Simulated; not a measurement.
Results of a calculation; reference values are marked as such.
Species: Fm43+. Configuration: [Kr] 4d10 4f11.

Level of theory: scalar-relativistic Kohn-Sham, PBE, spin-unpolarised, spherical densities, point nucleus (a radial shooting solver on a logarithmic mesh with Libxc functionals).

Energy parts (eV):
total: -916402.95
kinetic: 1132075.68
electron-nucleus: -2268277.89
Hartree: 232923.01
exchange-correlation: -13123.75

Orbitals (lengths in bohr, moments of r in powers of bohr):
| orbital | occ. | eigenvalue (eV) | <r> |
|---|---|---|---|
| 1s | 2 | -144694.2 | 0.01196 |
| 2s | 2 | -29310.48 | 0.05019 |
| 2p | 6 | -23825.93 | 0.04809 |
| 3s | 2 | -8800.218 | 0.1296 |
| 3p | 6 | -7304.869 | 0.1358 |
| 3d | 10 | -6193.350 | 0.1240 |
| 4s | 2 | -3462.313 | 0.2733 |
| 4p | 6 | -2960.623 | 0.2956 |
| 4d | 10 | -2529.132 | 0.3008 |
| 4f | 11 | -2109.566 | 0.2831 |

The highest occupied level is 4f at -2109.6 eV. Summed over all electrons, <r^2> = 3.176 bohr^2, which gives a Langevin (diamagnetic) susceptibility term of -2.52 x 10^-6 cm^3/mol.

The run behind this took 0.12 s (wall time) on one thread (processor not recorded).
